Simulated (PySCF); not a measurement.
Order these species by their calculated properties.

All species are isolated and taken at one optimised geometry, non-relativistic unless stated; the electronic structure was computed with PySCF and density fitting.

Dipoles, sizes and rotational constants follow the conformer. The torsions of the flexible species, by atom-mapped SMILES:
- `[CH2:1]=[CH:2][C:3]1=[CH:4][C:5]([CH2:6][F:7])=[CH:8][CH2:9][CH2:10]1`: C1–C2–C3–C4 174°, C4–C5–C6–F7 178°
- `[CH:1]#[C:2][CH2:3][C@@H:4]([CH2:5][CH2:6][F:7])[NH:8][SiH3:9]`: C2–C3–C4–C5 64°, C3–C4–C5–C6 -173°, C4–C5–C6–F7 -175°, C3–C4–N8–Si9 86°
- `[CH3:1][O:2][C@H:3]1[CH2:4][Si@H:5]([O:6][CH3:7])[CH2:8]1`: C1–O2–C3–C4 172°, C4–Si5–O6–C7 94°
- `[CH3:1][C@@H:2]1[SiH2:3][O:4][C@:5]1([CH3:6])[CH2:7][OH:8]`: O4–C5–C7–O8 -48°, H–O8–C7–C5 55°
- `[CH3:1][C@@:2]1([F:3])[CH:4]=[CH:5][CH:6]=[C:7]1[CH:8]1[CH2:9][CH2:10]1`: C6–C7–C8–C9 -25°
- `[CH3:1][CH:2]([CH3:3])[SiH2:4][CH2:5][C@H:6]([F:7])[C:8]#[N:9]`: C1–C2–Si4–C5 -59°, C2–Si4–C5–C6 -170°, Si4–C5–C6–F7 -54°
- `[CH3:1][CH2:2][O:3][SiH2:4]/[CH:5]=[CH:6]\[O:7][CH3:8]`: C1–C2–O3–Si4 172°, C2–O3–Si4–C5 -55°, O3–Si4–C5–C6 74°, C5–C6–O7–C8 168°
- `[CH3:1][CH2:2][O:3][SiH2:4]/[CH:5]=[CH:6]/[O:7][CH3:8]`: C1–C2–O3–Si4 180°, C2–O3–Si4–C5 180°, O3–Si4–C5–C6 180°, C5–C6–O7–C8 0°
- `[CH2:1]=[CH:2][C@@:3]([CH3:4])([CH2:5][OH:6])[O:7][SiH3:8]`: C1–C2–C3–C4 96°, C2–C3–C5–O6 -179°, C2–C3–O7–Si8 -69°, H–O6–C5–C3 -49°
- `[CH3:1][CH2:2][O:3][CH2:4][SiH:5]1[CH2:6][O:7][CH2:8]1`: C1–C2–O3–C4 72°, C2–O3–C4–Si5 173°, O3–C4–Si5–C6 175°
- `[CH3:1][N:2]([CH3:3])[SiH:4]([CH:5]=[O:6])[N:7]([CH3:8])[CH3:9]`: C1–N2–Si4–C5 154°, N2–Si4–C5–O6 154°, N2–Si4–N7–C8 -157°

The conformers of `C[C@@]1(O[SiH3])CCOC1` aren't listed.

Question: Rank by smallest rotational constant, lowest first (GFN2-xTB).
A. `[Si@H]1(OC)C[C@@H](C1)OC`
B. `C1CC=C(CF)C=C1C=C`
C. `[SiH3]N[C@@H](CC#C)CCF`
D. `C[C@@]1(F)C=CC=C1C1CC1`
E. `C=[C]C1=CSC[C@H]1C` [radical]
F. `C[C@@H]1[SiH2]O[C@]1(C)CO`

Answer: C (0.549 GHz), B (0.600 GHz), A (0.749 GHz), D (0.900 GHz), E (1.009 GHz), F (1.510 GHz).

Give the two extremes of that set in cm⁻¹.

`C#CC[C@@H](CCF)N[SiH3]`: 0.0183 cm⁻¹; `C[C@@H]1[SiH2]O[C@]1(C)CO`: 0.0504 cm⁻¹.

Question: Rank by HOMO–LUMO gap, lowest first (PBE0/pcSseg-1 at GFN2-xTB geometries).
A. `C1CCC(=CC=1CF)C=C`
B. `CCO[SiH2]/C=C/OC`
C. `C1C(C1)C1[C@](C=CC=1)(C)F`
D. `C=C[C@@](C)(CO)O[SiH3]`
E. `CCO[SiH2]/C=C\OC`
F. `C[C@@]1(O[SiH3])CCOC1`
G. `CC(C)[SiH2]C[C@H](F)C#N`

Answer: A (4.61 eV), C (4.95 eV), E (6.68 eV), B (7.21 eV), D (7.57 eV), F (7.81 eV), G (8.27 eV).

Give the two extremes of that set in kcal/mol.

`C=CC1=CC(CF)=CCC1`: 106 kcal/mol; `CC(C)[SiH2]C[C@H](F)C#N`: 191 kcal/mol.

Question: Rank by HOMO energy, highest first (PBE0/pcSseg-1 at GFN2-xTB geometries).
A. `O(CC)C[SiH]1COC1`
B. `CN(C)[SiH](C=O)N(C)C`
C. `C=CC1=CC(CF)=CCC1`
D. `CC(C)[SiH2]C[C@H](F)C#N`
E. `C=C[C@@](C)(CO)O[SiH3]`
F. `C[C@@]1(O[SiH3])CCOC1`
G. `C(/[SiH2]OCC)=C\OC`
H. `C([C@H](N[SiH3])CCF)C#C`

Answer: C (-6.02 eV), B (-6.20 eV), G (-6.81 eV), A (-6.93 eV), H (-7.05 eV), F (-7.35 eV), E (-7.56 eV), D (-8.41 eV).

Question: Rank by dipole moment, highest first (PBE0/pcSseg-1 at GFN2-xTB geometries).
A. `C#CC[C@@H](CCF)N[SiH3]`
B. `C=CC1=CC(CF)=CCC1`
C. `CN(C)[SiH](C=O)N(C)C`
D. `CCO[SiH2]/C=C\OC`
E. `C(C)([SiH2]C[C@H](F)C#N)C`

Answer: E (4.08 D), D (3.70 D), C (2.93 D), A (1.87 D), B (1.51 D).

Give the two extremes of that set in atomic units.

`C=CC1=CC(CF)=CCC1`: 0.59 au; `CC(C)[SiH2]C[C@H](F)C#N`: 1.61 au.

Time and hardware: 13 timed runs behind this (inputs of 17 to 23 atoms) took 36 s to 2.2 min of wall time each (median 70 s), on one thread of various Arm Neoverse processors. The hosts were shared with other jobs.
